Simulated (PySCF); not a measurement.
## Spinor energies of Cm(65+) (curium, charge +65)

Start: [Ar] 3d10 4s2 4p1; 4p1/2 filled at m_j = +1/2. Calculated with PySCF 2.14 in an even-tempered Gaussian basis (15 s from 12 bohr⁻², ratio 2.8; 14 p from 16 bohr⁻², ratio 2.8; 8 d from 29 bohr⁻², ratio 2.8; 4 f from 64 bohr⁻², ratio 3): generalised Hartree-Fock with the X2C-1e Hamiltonian and a Gaussian nucleus; one run each with spin-orbit coupling (SO) switched off, then screened by Boettger's factors.

```tsv
spinor shell	electrons	ε, spin-free (eV)	ε, screened SO (eV)	weight of nominal j (screened SO)	rms radius, screened SO (bohr)
1s1/2	2	-133272.7	-133165.6	1.000	0.0143
2s1/2	2	-28836.7	-28801.1	1.000	0.0578
2p1/2	2	-24412.1	-27952.7	1.000	0.0482
2p3/2	4	-24412.1	-23191.2	1.000	0.0583
3s1/2	2	-10302.1	-10289.1	1.000	0.146
3p1/2	2	-9054.7	-9918.4	1.000	0.138
3p3/2	4	-9054.7	-8744.3	1.000	0.156
3d3/2	4	-8058.8	-8194.7	1.000	0.134
3d5/2	6	-8058.8	-7958.9	1.000	0.139
4s1/2	2	-5000.9	-4997.0	1.000	0.303
4p1/2	1	-4579.8	-4870.0	1.000	0.291
```

```tsv
quantity	spin-free	screened SO
E (hartree)	-27444.93971	-27564.42661
M_J	1/2	1/2
⟨J²⟩	1.144	0.750
⟨L²⟩	2.001	2.171
⟨S²⟩	0.750	0.920
```

Each row is a mean over spinors that exchange with the open shell spreads, by up to 10.950 eV (3p1/2).

Breit and QED terms are absent; they matter most for the inner s and p1/2 levels.

Densities and radii are taken from the X2C orbitals without a picture-change correction, which distorts them close to the nucleus.

Without spin-orbit coupling the j labels of p, d and f shells carry no meaning; the spin-free column gives the mean over the occupied spinors of each nl shell, and its ⟨J²⟩ belongs to a mixture of degenerate components.
